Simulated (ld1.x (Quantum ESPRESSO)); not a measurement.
## LDA (PZ) ultrasoft dataset for selenium, scalar-relativistic all-electron reference.

ld1.x (Quantum ESPRESSO) 7.5 was run on this input:

```
&input
   title='Se', zed=34., rel=1, dft='PZ', iswitch=3,
   config='[Ar] 3d10 4s2 4p4 4f-2',
   nld=4, rlderiv=1.75, eminld=-6.0, emaxld=5.0, deld=0.02
 /
 &inputp
   pseudotype=3, tm=.true., lloc=-2, rcloc=0.95,
   nlcc=.true., rcore=0.35,
   which_augfun='PSQ', rmatch_augfun_nc=.true.,
   file_pseudopw='Se.UPF', file_wfcaegen='ae.wfc', file_wfcncgen='nc.wfc', file_beta='beta', file_chi='chi', file_wfcusgen='us.wfc'
 /
8
4S  1  0   2.00   0.00  1.40  1.60  0.0
4S  1  0   0.00  -0.55  1.40  1.60  0.0
4P  2  1   4.00   0.00  1.30  1.55  0.0
4P  2  1   0.00   0.15  1.30  1.55  0.0
3D  3  2  10.00   0.00  0.60  0.65  0.0
3D  3  2   0.00  -3.15  0.60  0.65  0.0
4F  4  3  -2.00   0.35  1.20  1.40  0.0
4F  4  3  -2.00   3.15  1.20  1.40  0.0
 &test
   configts(1)='3d10 4s2 4p4'
 /
```

Command:

```bash
ld1.x < Se.in > Se.out
```

The program printed (shortened: banner, matrices, multipoles, cross overlaps and the repeated all-electron block are left out):

```
[... start of the log left out ...]
     s(3D/3D) =  1.000000  <r> =   0.6311  <r2> =    0.4989  r(max) =   0.4487
     s(4S/4S) =  1.000000  <r> =   1.7891  <r2> =    3.6858  r(max) =   1.5085
     s(4P/4P) =  1.000000  <r> =   2.2974  <r2> =    6.2508  r(max) =   1.7970

     ------------------------ End of All-electron run ------------------------

     --------------------- Generating US pseudopotential ---------------------

      Generating local potential from pseudized AE potential:
      Matching radius rcloc =   0.9500
      Enforcing V''(0)=0 (lloc=-2)

      Local pseudo, rcloc= 0.950 Estimated cut-off energy=    34.52 Ry

      Computing core charge for nlcc:

       r > 0.35 : true rho core
       r < 0.35 : rho core = a sin(br)/r    a=  40.44  b=   5.14

      Integrated core pseudo-charge :   9.47
      Wfc-us  4S rcutus= 1.606  Estimated cut-off energy=    17.65 Ry
      Wfc-us  4S rcutus= 1.606  Estimated cut-off energy=    18.89 Ry
      Wfc-us  4P rcutus= 1.566  Estimated cut-off energy=    29.69 Ry
      Wfc-us  4P rcutus= 1.566  Estimated cut-off energy=    30.56 Ry
      Wfc-us  3D rcutus= 0.653  Estimated cut-off energy=   267.50 Ry
      Wfc-us  3D rcutus= 0.653  Estimated cut-off energy=   270.26 Ry
      Wfc-us  4F rcutus= 1.417  Estimated cut-off energy=    69.83 Ry
      Wfc-us  4F rcutus= 1.417  Estimated cut-off energy=    72.33 Ry
           3        1212        1211   99.349056813927490

 %%%%%%%%%%%%%%%%%%%%%%%%%%%%%%%%%%%%%%%%%%%%%%%%%%%%%%%%%%%%%%%%%%%%%%%%%%%%%%
     Error in routine compute_chi (1):
     n is too large
 %%%%%%%%%%%%%%%%%%%%%%%%%%%%%%%%%%%%%%%%%%%%%%%%%%%%%%%%%%%%%%%%%%%%%%%%%%%%%%

     stopping ...
```

The run stopped because near the origin the numerical χ = (ε − T − V_loc)φ did not join its small-r series within 0.05 bohr.

The run took about 0.07 s on one core of a shared server CPU.
